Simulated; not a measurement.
Input (B3LYP-D3(BJ)/def2-TZVP):

Input:
```yaml
crystal:
  periodic: [false, false, false]
  atoms:
    - {symbol: Cd, position_ang: [-0.31788376, 0.25813060, 0.41166953]}
    - {symbol: I, position_ang: [-0.12521678, 1.80048577, -1.71607440]}
    - {symbol: I, position_ang: [0.40752515, -2.09170839, 1.35802837]}
basis:
  gaussian:
    orbitals: def2-TZVP
hamiltonian:
  xc: b3lyp
  dispersion: d3bj
relax: {f_tol: 0.002, max_steps: 150}
```

Output:

```
Functional definition: B3LYP
integrals: 0.07 GiB planned
1220 factors; their error is unknown
mean field: 0.61 GiB planned
mean field evaluation 1: about -20774.7109 eV, gradient 2.4e1 eV
mean field evaluation 2: about -20771.3614 eV, gradient 4.6e1 eV
mean field evaluation 4: about -20776.3502 eV, gradient 1.3e0 eV
mean field evaluation 8: about -20776.8597 eV, gradient 8.4e-1 eV
mean field evaluation 16: about -20776.8602 eV, gradient 6.2e-5 eV
mean field -20776.86019833 eV, -763.5355292272 hartree, gradient 6.2e-5 eV, S^2 0.000000; 0 other end points of the search recorded, 0 dependent functions left out
the calculation of the forces begins
reference -20776.86041372 eV, -763.5355371424 hartree; 35, 35 occupied and 105, 105 virtual orbitals, 1220 factors
relax step   1: F+E_penalty+E_count = -20777.08187320 eV  Δ(F+E_penalty+E_count) = +0.000e0 eV  max|allowed force component| = 3.828e-1 eV/Å  Δτ_max = 0.0000 Å  (30 SCF iters, accepted)
these checks for a lower state are left out or cut short: starts, cluster_reference, orbital_swaps, neighbouring_geometries, increment
integrals: 0.07 GiB planned
1220 factors; their error is unknown
mean field: 0.60 GiB planned
mean field -20777.00451870 eV, -763.5408329026 hartree, gradient 1.1e-5 eV, S^2 0.000000; 0 other end points of the search recorded, 0 dependent functions left out
the calculation of the forces begins
reference -20777.00473411 eV, -763.5408408189 hartree; 35, 35 occupied and 105, 105 virtual orbitals, 1220 factors
relax step   2: F+E_penalty+E_count = -20777.22068555 eV  Δ(F+E_penalty+E_count) = -1.388e-1 eV  max|allowed force component| = 3.023e-1 eV/Å  Δτ_max = 0.1950 Å  (37 SCF iters, accepted)
these checks for a lower state are left out or cut short: starts, cluster_reference, orbital_swaps, neighbouring_geometries, increment
integrals: 0.07 GiB planned
1220 factors; their error is unknown
mean field: 0.61 GiB planned
mean field evaluation 32: about -20777.0632 eV, gradient 3.1e-3 eV
mean field -20777.06320315 eV, -763.5429895164 hartree, gradient 2.3e-5 eV, S^2 0.000000; 0 other end points of the search recorded, 0 dependent functions left out
the calculation of the forces begins
reference -20777.06341714 eV, -763.5429973803 hartree; 35, 35 occupied and 105, 105 virtual orbitals, 1220 factors
relax step   3: F+E_penalty+E_count = -20777.28077447 eV  Δ(F+E_penalty+E_count) = -6.009e-2 eV  max|allowed force component| = 2.307e-1 eV/Å  Δτ_max = 0.1325 Å  (31 SCF iters, accepted)
these checks for a lower state are left out or cut short: starts, cluster_reference, orbital_swaps, neighbouring_geometries, increment
integrals: 0.07 GiB planned
1220 factors; their error is unknown
mean field: 0.61 GiB planned
mean field -20777.11528631 eV, -763.5449035373 hartree, gradient 9.7e-6 eV, S^2 0.000000; 0 other end points of the search recorded, 0 dependent functions left out
the calculation of the forces begins
reference -20777.11550067 eV, -763.5449114149 hartree; 35, 35 occupied and 105, 105 virtual orbitals, 1220 factors
relax step   4: F+E_penalty+E_count = -20777.33039600 eV  Δ(F+E_penalty+E_count) = -4.962e-2 eV  max|allowed force component| = 3.332e-2 eV/Å  Δτ_max = 0.2000 Å  (37 SCF iters, accepted)
these checks for a lower state are left out or cut short: starts, cluster_reference, orbital_swaps, neighbouring_geometries, increment
integrals: 0.07 GiB planned
1220 factors; their error is unknown
mean field: 0.61 GiB planned
mean field -20777.11684019 eV, -763.5449606412 hartree, gradient 1.3e-5 eV, S^2 0.000000; 0 other end points of the search recorded, 0 dependent functions left out
the calculation of the forces begins
reference -20777.11705464 eV, -763.5449685224 hartree; 35, 35 occupied and 105, 105 virtual orbitals, 1220 factors
relax step   5: F+E_penalty+E_count = -20777.33170530 eV  Δ(F+E_penalty+E_count) = -1.309e-3 eV  max|allowed force component| = 2.453e-3 eV/Å  Δτ_max = 0.0359 Å  (32 SCF iters, accepted)
these checks for a lower state are left out or cut short: starts, cluster_reference, orbital_swaps, neighbouring_geometries, increment
integrals: 0.07 GiB planned
1220 factors; their error is unknown
mean field: 0.61 GiB planned
mean field -20777.11684216 eV, -763.5449607139 hartree, gradient 9.7e-6 eV, S^2 0.000000; 0 other end points of the search recorded, 0 dependent functions left out
the calculation of the forces begins
reference -20777.11705662 eV, -763.5449685950 hartree; 35, 35 occupied and 105, 105 virtual orbitals, 1220 factors
relax step   6: F+E_penalty+E_count = -20777.33171414 eV  Δ(F+E_penalty+E_count) = -8.837e-6 eV  max|allowed force component| = 2.686e-4 eV/Å  Δτ_max = 0.0031 Å  (34 SCF iters, accepted)
integrals: 0.07 GiB planned
1220 factors; their error is unknown
mean field: 0.61 GiB planned
mean field evaluation 64: about -20777.1168 eV, gradient 4.3e-4 eV
mean field -20777.11684216 eV, -763.5449607139 hartree, gradient 9.7e-6 eV, S^2 0.000000; 1 other end points of the search recorded, 0 dependent functions left out
the calculation of the forces begins
reference -20777.11705662 eV, -763.5449685950 hartree; 35, 35 occupied and 105, 105 virtual orbitals, 1220 factors
Total energy: -20777.33192859 eV, -763.5528649944 hartree
Atom 0 at    -0.011961    -0.010940     0.018007 Å, force     0.000108    -0.000094    -0.000141 eV/Å
Atom 1 at    -0.290781     2.027110    -1.591980 Å, force    -0.000085     0.000269    -0.000104 eV/Å
Atom 2 at     0.267167    -2.049262     1.627597 Å, force    -0.000024    -0.000174     0.000245 eV/Å
Dipole moment:    -0.000068     0.000060     0.000088 e Å
```
